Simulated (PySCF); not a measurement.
One of the candidates below gave these computed data.

All candidates are C4H12O3Si2.

| technique | computed result |
| --- | --- |
| Dipole | 1.92 D [PBE0/pcSseg-1] |
| 13C NMR | chemical shifts (computed TMS as zero) by class: 189.4 (1 C), 67.8 (1 C), 23.9 (2 C) ppm [GIAO PBE0/pcSseg-1] |
| NMR, other nuclei | isotropic shieldings of nuclei other than C and H, by class: -164 (1 O), 71 (1 O), 335 (1 O), 387 (1 Si), 403 (1 Si) ppm [GIAO PBE0/pcSseg-1] |
| Rotational structure | rotational constants A, B, C: 2.798, 0.492, 0.452 GHz [GFN2-xTB] |
| 1H NMR | chemical shifts (computed TMS as zero) by class: 5.54 (1 H), 5.23 (3 H), 4.99 (2 H), 1.30 (6 H) ppm [GIAO PBE0/pcSseg-1] |

Gas-phase values; electronic properties from PySCF, density fitting. Levels stand in brackets. The structure is a single GFN2-xTB conformer in the gas phase; no vibrational or solvent corrections. Each NMR value is the plain mean over a class of atoms that symmetry, rotation or inversion makes alike.

**Question.** Which candidate is it?
A. `COC(=O)O[C@H]([SiH3])C[SiH3]`
B. `CC(C)OC(=O)[SiH2]O[SiH3]`
C. `CC[C@@]1(O[SiH3])CO[SiH2]O1`
D. `C=CO[Si@@](O)([SiH3])COC`

**Answer.** B. It is `CC(C)OC(=O)[SiH2]O[SiH3]`. Numbering: `[CH3:1][CH:2]([CH3:3])[O:4][C:5](=[O:6])[SiH2:7][O:8][SiH3:9]`. Its formula, C4H12O3Si2, gives 1 degree of unsaturation: 0 rings and 1 π bond in the structure found. 4 carbons fall into 3 classes; from least to most shielded: carbonyl carbon [C5] (189.4 ppm), sp3 carbon bound to oxygen [C2] (67.8 ppm), methyl carbon [C1/C3] (23.9 ppm, 2 C). Hydrogen classes from least to most shielded: 1 H on an sp3 carbon bound to oxygen, C2 (5.54 ppm), 3 H on an oxygen-bound silicon, Si9 (5.23 ppm), 2 H on an oxygen-bound silicon, Si7 (4.99 ppm), 6 H on 2 methyl carbons, C1/C3 (1.30 ppm, a mean of values up to 0.8 ppm apart in this geometry). The other shieldings belong to: -164 ppm, carbonyl oxygen [O6]; 71 ppm, oxygen singly bound to a carbonyl carbon [O4]; 335 ppm, siloxane oxygen [O8]; 387 ppm, oxygen-bound silicon [Si9]; 403 ppm, oxygen-bound silicon [Si7]. The optimised geometry has point group C1 and is an asymmetric top.

The others, at the same levels:
- `C=CO[Si@@](O)([SiH3])COC` fails: it has 4 carbon classes against 3; its computed 13C shifts are 155.0 (1 C), 97.7 (1 C), 70.5 (1 C), 65.6 (1 C) ppm, 1H shifts are 6.60 (1 H), 4.60 (1 H), 4.47 (1 H), 3.49 (3 H), 3.40 (3 H), 3.25 (1 H), 2.85 (1 H), 2.18 (1 H) ppm and rotational constant A is 1.747 GHz (against 2.798 GHz).
- `CC[C@@]1(O[SiH3])CO[SiH2]O1` fails: it has 4 carbon classes against 3; its computed 13C shifts are 104.7 (1 C), 79.0 (1 C), 38.7 (1 C), 10.5 (1 C) ppm, 1H shifts are 5.28 (1 H), 5.12 (1 H), 4.82 (3 H), 4.43 (1 H), 4.21 (1 H), 2.21 (1 H), 1.54 (1 H), 1.06 (3 H) ppm and rotational constant A is 1.477 GHz (against 2.798 GHz).
- `COC(=O)O[C@H]([SiH3])C[SiH3]` fails: it has 4 carbon classes against 3; its computed 13C shifts are 163.3 (1 C), 68.2 (1 C), 56.4 (1 C), 17.2 (1 C) ppm, 1H shifts are 5.29 (1 H), 3.94 (3 H), 3.88 (3 H), 3.87 (3 H), 1.47 (1 H), 1.04 (1 H) ppm and rotational constant A is 1.239 GHz (against 2.798 GHz).

Each candidate is one conformer, not necessarily the lowest. The conformers computed, where there is a choice (atom-mapped SMILES and torsion angles):
- `[CH3:1][CH:2]([CH3:3])[O:4][C:5](=[O:6])[SiH2:7][O:8][SiH3:9]`: C1–C2–O4–C5 150°, C2–O4–C5–O6 0°, O4–C5–Si7–O8 -178°, C5–Si7–O8–Si9 -6°
- `[CH3:1][O:2][C:3](=[O:4])[O:5][C@H:6]([SiH3:7])[CH2:8][SiH3:9]`: C1–O2–C3–O4 -2°, O2–C3–O5–C6 -178°, C3–O5–C6–Si7 -108°, O5–C6–C8–Si9 -48°

The conformers of `C=CO[Si@@](O)([SiH3])COC` and `CC[C@@]1(O[SiH3])CO[SiH2]O1` aren't listed.

Run times: 4 timed runs behind this (PBE0/pcSseg-1 NMR shielding; inputs of 21 atoms) needed 69 s to 2.6 min of wall time each, on one thread of various Arm Neoverse and Intel Xeon processors. The hosts were shared with other jobs.
